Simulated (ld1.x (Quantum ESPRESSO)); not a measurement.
Cutoff test, copper (Cu), ultrasoft

```json
{
 "Element": "Cu (Z = 29)",
 "Generator": "ld1.x (Quantum ESPRESSO) 7.5",
 "Type": "ultrasoft",
 "Functional": "LDA (PZ)",
 "Relativity": "non-relativistic",
 "Frozen core": "[Ar]",
 "Valence charge": "11",
 "Reference configuration": "3d10 4s0 4p0 (charge +1)",
 "Partial waves": "4s (bound, empty): rcut 0.70, rcutus 0.75 bohr; 4s channel at -0.25 Ry: rcut 0.70, rcutus 0.75 bohr; 4p (bound, empty): rcut 2.35, rcutus 2.75 bohr; 4p channel at 2.55 Ry: rcut 2.35, rcutus 2.75 bohr; 3d (bound): rcut 1.10, rcutus 1.15 bohr; 3d channel at 3.8 Ry: rcut 1.10, rcutus 1.15 bohr",
 "Local potential": "all-electron potential smoothed inside 1.70 bohr (lloc = -1)",
 "Core correction": "a·sin(br)/r model core inside 0.70 bohr",
 "Augmentation charge": "PSQ, inside the norm-conserving radii"
}
```

The pseudo-atom Hamiltonian at the reference potential is diagonalised in spherical Bessel functions j_l(qr) that vanish at 20 bohr, with q² up to the cutoff. All-electron valence levels (Ry): 4s -0.8701, 4p -0.4810, 3d -1.0363.

Task: How do the lowest levels (Ry) of each channel move with the cutoff, and are there ghosts?

Result:

| cutoff (Ry) | s #1 | s #2 | p #1 | d #1 | d #2 | f #1 | Σ f·Δε (mRy) |
| --- | --- | --- | --- | --- | --- | --- | --- |
| 8 | -7.0330 | -0.6887 | -0.4808 | -0.1718 | -0.0641 | -0.0448 | 8645.8 |
| 15 | -8.2733 | -0.8048 | -0.4810 | -0.2031 | -0.0793 | -0.0448 | 8332.2 |
| 30 | -8.8939 | -0.8672 | -0.4810 | -0.6163 | -0.1275 | -0.0448 | 4200.5 |
| 45 | -8.9805 | -0.8692 | -0.4810 | -0.9309 | -0.1365 | -0.0448 | 1053.9 |
| 70 | -9.0623 | -0.8698 | -0.4810 | -1.0309 | -0.1391 | -0.0448 | 54.8 |
| 100 | -9.1120 | -0.8700 | -0.4810 | -1.0353 | -0.1396 | -0.0448 | 10.3 |
| 160 | -9.1194 | -0.8701 | -0.4810 | -1.0362 | -0.1396 | -0.0448 | 1.1 |
| 230 | -9.1208 | -0.8701 | -0.4810 | -1.0363 | -0.1396 | -0.0448 | 0.2 |
| 400 | -9.1211 | -0.8701 | -0.4810 | -1.0363 | -0.1396 | -0.0448 | 0.0 |

Result: ghost state, extra bound levels that the all-electron valence spectrum of the same l lacks: s at -124.1 eV (a true bound ghost makes a file unfit for plane-wave use); 10 mRy is reached at 110 Ry and 1 mRy at 180 Ry.

5 of 9 tests not solved or not reliable.

Cost: the calculation behind this took 2.6 s of wall time on one thread (processor not recorded).
